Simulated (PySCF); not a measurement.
Members of one series of related molecules.

All values: PBE0/pcSseg-1 (PySCF) at GFN2-xTB geometries, gas phase, one conformer each.

Task: Rank by HOMO–LUMO gap, highest first.
A. `C(C)(P(C)c1occc1)C`
B. `CC(C)P(C)C[SiH3]`
C. `CC(C)P(C)CC#N`
D. `CC(C)P(C)C`
E. `CC#CP(C)C(C)C`

Result: D (7.80 eV), C (7.54 eV), B (7.28 eV), E (6.88 eV), A (6.49 eV).

Task: Rank by HOMO energy, lowest first.
A. `CC(C)P(C)P(C)C`
B. `CP(C(C)C)C`
C. `CC(C)P(C)c1ccco1`
D. `C(CP(C)C(C)C)#N`

Result: D (-7.15 eV), C (-6.61 eV), B (-6.45 eV), A (-5.99 eV).

Task: Rank by the lowest IAO charge on any atom, lowest value first.
A. `CC(C)P(C)C[SiH3]`
B. `CCN(C)P(C)C(C)C`
C. `COCP(C)C(C)C`

Result: A (-0.721 e), B (-0.630 e), C (-0.609 e).

All values together:

```csv
SMILES,change,formula,μ (D),HOMO (eV),LUMO (eV),lowest IAO charge (e),highest IAO charge (e),lowest Hirshfeld charge (e),highest Hirshfeld charge (e)
CC(C)P(C)C,parent,C5H13P,1.25,-6.45,1.35,-0.610 (C),+0.479 (P),-0.168 (C),+0.148 (P)
CCN(C)P(C)C(C)C,CH3 replaced by NMeEt,C7H18NP,1.35,-6.10,1.22,-0.630 (C),+0.609 (P),-0.178 (C),+0.197 (P)
CC#CP(C)C(C)C,CH3 replaced by propynyl,C7H13P,1.61,-6.38,0.50,-0.602 (C),+0.538 (P),-0.164 (C),+0.177 (P)
CC(C)P(C)P(C)C,CH3 replaced by PMe2,C6H16P2,0.39,-5.99,0.38,-0.602 (C),+0.301 (P),-0.171 (C),+0.105 (P)
CC(C)P(C)CC#N,CH3 replaced by CH2CN,C6H12NP,4.75,-7.15,0.39,-0.613 (C),+0.506 (P),-0.233 (N),+0.177 (P)
COCP(C)C(C)C,CH3 replaced by CH2OCH3,C6H15OP,1.62,-6.52,1.26,-0.609 (C),+0.463 (P),-0.171 (C),+0.140 (P)
CC(C)P(C)c1ccco1,CH3 replaced by 2-furyl,C8H13OP,1.10,-6.61,-0.11,-0.608 (C),+0.489 (P),-0.170 (C),+0.152 (P)
CC(C)P(C)C[SiH3],CH3 replaced by CH2SiH3,C5H15PSi,1.47,-6.53,0.75,-0.721 (C),+0.601 (Si),-0.204 (C),+0.306 (Si)
```

Conformers: `[CH3:1][CH:2]([CH3:3])[P:4]([CH3:5])[CH3:6]` with C1–C2–P4–C5 -167°; `[CH3:1][CH2:2][N:3]([CH3:4])[P:5]([CH3:6])[CH:7]([CH3:8])[CH3:9]` with C1–C2–N3–C4 -79°, C2–N3–P5–C6 120°, N3–P5–C7–C8 61°; `[CH3:1][C:2]#[C:3][P:4]([CH3:5])[CH:6]([CH3:7])[CH3:8]` with C3–P4–C6–C7 169°; `[CH3:1][CH:2]([CH3:3])[P:4]([CH3:5])[P:6]([CH3:7])[CH3:8]` with C1–C2–P4–C5 158°, C2–P4–P6–C7 159°; `[CH3:1][CH:2]([CH3:3])[P:4]([CH3:5])[CH2:6][C:7]#[N:8]` with C1–C2–P4–C5 -71°, C2–P4–C6–C7 164°; `[CH3:1][O:2][CH2:3][P:4]([CH3:5])[CH:6]([CH3:7])[CH3:8]` with C1–O2–C3–P4 -178°, O2–C3–P4–C5 54°, C3–P4–C6–C7 172°; `[CH3:1][CH:2]([CH3:3])[P:4]([CH3:5])[c:6]1[cH:7][cH:8][cH:9][o:10]1` with C1–C2–P4–C5 -73°, C2–P4–C6–C7 -129°; `[CH3:1][CH:2]([CH3:3])[P:4]([CH3:5])[CH2:6][SiH3:7]` with C1–C2–P4–C5 -63°, C2–P4–C6–Si7 176°.

Task: Give the shifts from the parent, `CC(C)P(C)C`.

Result: 
| SMILES | change in μ (D) | change in HOMO (eV) | change in LUMO (eV) |
| --- | --- | --- | --- |
| CCN(C)P(C)C(C)C | +0.10 | +0.35 | -0.13 |
| CC#CP(C)C(C)C | +0.36 | +0.07 | -0.85 |
| CC(C)P(C)P(C)C | -0.86 | +0.46 | -0.97 |
| CC(C)P(C)CC#N | +3.50 | -0.70 | -0.96 |
| COCP(C)C(C)C | +0.37 | -0.07 | -0.09 |
| CC(C)P(C)c1ccco1 | -0.15 | -0.16 | -1.46 |
| CC(C)P(C)C[SiH3] | +0.22 | -0.08 | -0.60 |

Run times: 8 timed runs behind this (PBE0/pcSseg-1 NMR shielding; inputs of 19 to 27 atoms) took 34 s to 3.5 min of wall time each (median 84 s), on one thread of Arm Neoverse V1 or Intel Xeon Platinum 8375C (where recorded). Some hosts were shared, so the times are rough.
